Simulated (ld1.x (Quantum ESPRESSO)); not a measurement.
# Varying the TM potential for actinium

Base potential:

```json
{
  "Element": "actinium",
  "Generator": "ld1.x (Quantum ESPRESSO) 7.5",
  "Type": "norm-conserving Troullier–Martins (Kleinman–Bylander form)",
  "Functional": "PBE",
  "Relativity": "scalar-relativistic",
  "Frozen core": "[Xe] 4f14 5d10 6s2",
  "Valence charge": "9",
  "Reference configuration": "6p6 6d1.5 7s1.5 7p0",
  "Partial waves": "6p (bound): rc 2.15 bohr; 6d (bound): rc 3.50 bohr; 5f channel at 0.45 Ry: rc 2.95 bohr; 7s (bound): rc 3.50 bohr",
  "Local potential": "the s channel",
  "Core correction": "none"
}
```

Cutoffs, loose and tight: the cutoffs (Ry, on a coarse ladder) from which the occupation-weighted sum of valence levels, in a spherical-Bessel basis at the reference potential, stays within 10 and 1 mRy of its value at 400 Ry. They do not see the model core or the augmentation charge, which bear on the density cutoff. Test errors are all-electron minus pseudo excitation energies from the reference, over the configurations 6p6 6d1 7s2 7p0; 6p6 6d1 7s1 7p0; 6p6 6d1 7s0 7p0; 6p6 6d1 7s1 7p1; 6p6 6d2 7s1 7p0; 6p6 6d1 7s1.5 7p0; 6p5 6d1 7s2 7p0. A dash means not determined; rows that change the core or the reference have their own tests.

| change | outcome | cutoff, loose | cutoff, tight | bound ghosts | largest test error (meV) |
| --- | --- | --- | --- | --- | --- |
| base | generated | 35 Ry | 45 Ry | none | -266 |
| wave 6d (bound): rc 3.50 bohr becomes 6d (bound): rc 2.40 bohr | generated | 35 Ry | 45 Ry | none | -266 |
| wave 7s (bound): rc 3.50 bohr becomes 7s (bound): rc 3.28 bohr | generated | 35 Ry | 45 Ry | none | -248 |
| functional LDA (PZ) | generated | 35 Ry | 45 Ry | none | -278 |
| core correction a·sin(br)/r model core inside 2.40 bohr | generated | 35 Ry | 45 Ry | none | -268 |

Task: What comes out with this change to the base: all radii scaled by about 1.14 (s 4.00, p 2.46, d 4.00, f 3.38 bohr)?

Result: outcome: generated; cutoff, loose: 18 Ry; cutoff, tight: 35 Ry; bound ghosts: none; largest test error (meV): -266.

Task: What comes out with this change to the base: reference 5f0 6p6 6d1 7s0 7p0; wave 5f channel at 0.45 Ry: rc 2.95 bohr becomes 5f (bound): rc 2.95 bohr?

Result: outcome: generated; cutoff, loose: 35 Ry; cutoff, tight: 45 Ry; bound ghosts: none; largest test error (meV): -429.

Time and hardware: 7 timed runs behind this took 2.8 to 5.9 s of wall time each (median 3.8 s), on one thread (processor not recorded).
